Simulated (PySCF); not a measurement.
Members of one family of related compounds. Method: TDDFT CAM-B3LYP/def2-SVPD, vertical, gas phase, core orbitals frozen in the response, def2 core potentials past Kr in PySCF. Geometries: PBE0-D3(BJ)/def2-SVP; one conformer of each isolated species. Triplets are in the Tamm–Dancoff approximation. Atoms past krypton carry core potentials; spin–orbit coupling is left out.

**Question.** Rank by computed LUMO energy, highest first.
A. SnEtF3 (`C[CH2][Sn]([F])([F])[F]`)
B. SnEt(OMe)3 (`C[CH2][Sn]([O]C)([O]C)[O]C`)
C. SnEt(SiH3)3 (`C[CH2][Sn]([SiH3])([SiH3])[SiH3]`)
D. SnEt(NCO)3 (`C[CH2][Sn]([N]=C=O)([N]=C=O)[N]=C=O`)
E. SnEt(vinyl)3 (`C=[CH][Sn]([CH]=C)([CH]=C)[CH2]C`)
F. SnEtI3 (`C[CH2][Sn]([I])([I])[I]`)

**Answer.** E (0.69 eV), C (0.51 eV), B (0.12 eV), D (-0.41 eV), A (-1.15 eV), F (-2.01 eV).

| SMILES | LUMO (eV) | T1 (eV) | α (au) | gap (eV) | f (S1) | S1 mainly |
| --- | --- | --- | --- | --- | --- | --- |
| C=[CH][Sn]([CH]=C)([CH]=C)[CH2]C | 0.69 | 4.24 | 136.3 | 9.14 | 0.012 | H-1→L (46%) |
| C[CH2][Sn]([SiH3])([SiH3])[SiH3] | 0.51 | 5.45 | 166.4 | 9.09 | 0.035 | H→L (66%) |
| C[CH2][Sn]([O]C)([O]C)[O]C | 0.12 | 5.14 | 111.7 | 9.03 | 0.067 | H→L (70%) |
| C[CH2][Sn]([N]=C=O)([N]=C=O)[N]=C=O | -0.41 | 5.93 | 120.1 | 9.72 | 0.002 | H→L (82%) |
| C[CH2][Sn]([F])([F])[F] | -1.15 | 5.48 | 59.9 | 9.86 | 0.379 | H→L (95%) |
| C[CH2][Sn]([I])([I])[I] | -2.01 | 3.50 | 179.1 | 6.79 | 0.000 | H→L (95%) |

H and L stand for HOMO and LUMO.

- `C=[CH][Sn]([CH]=C)([CH]=C)[CH2]C`: Löwdin shares by element: HOMO carbon 45% or more, tin 13% (atoms not listed hold the other 42%); LUMO carbon 56% or more (atoms not listed hold the other 44%).
- `C[CH2][Sn]([SiH3])([SiH3])[SiH3]`: Löwdin shares by element: HOMO (one of a set within 0.03 eV) silicon 44% or more, tin 29%, hydrogen 4% or more (atoms not listed hold the other 22%); LUMO silicon 43%, tin 19% (atoms not listed hold the other 38%).
- `C[CH2][Sn]([O]C)([O]C)[O]C`: Löwdin shares by element: HOMO oxygen 58%, carbon 8% or more (atoms not listed hold the other 34%); LUMO tin 29%, oxygen 19% or more, carbon 15% or more (atoms not listed hold the other 36%).
- `C[CH2][Sn]([N]=C=O)([N]=C=O)[N]=C=O`: Löwdin shares by element: HOMO nitrogen 50%, oxygen 12% or more (atoms not listed hold the other 38%); LUMO tin 24%, nitrogen 24% or more, carbon 11% or more (atoms not listed hold the other 41%).
- `C[CH2][Sn]([F])([F])[F]`: Löwdin shares by element: HOMO carbon 42%, tin 15%, fluorine 9% or more (atoms not listed hold the other 34%); LUMO tin 38%, fluorine 23% or more, carbon 20% or more (atoms not listed hold the other 20%).
- `C[CH2][Sn]([I])([I])[I]`: Löwdin shares by element: HOMO iodine 100%; LUMO iodine 65%, tin 23%.

Run times: 6 timed runs behind this (TDDFT CAM-B3LYP/def2-SVPD; inputs of 11 to 23 atoms) needed 85 s to 7.5 min of wall time each (median 3.3 min), on one thread of various Arm Neoverse and Intel Xeon processors. The hosts were shared, so the times are rough.
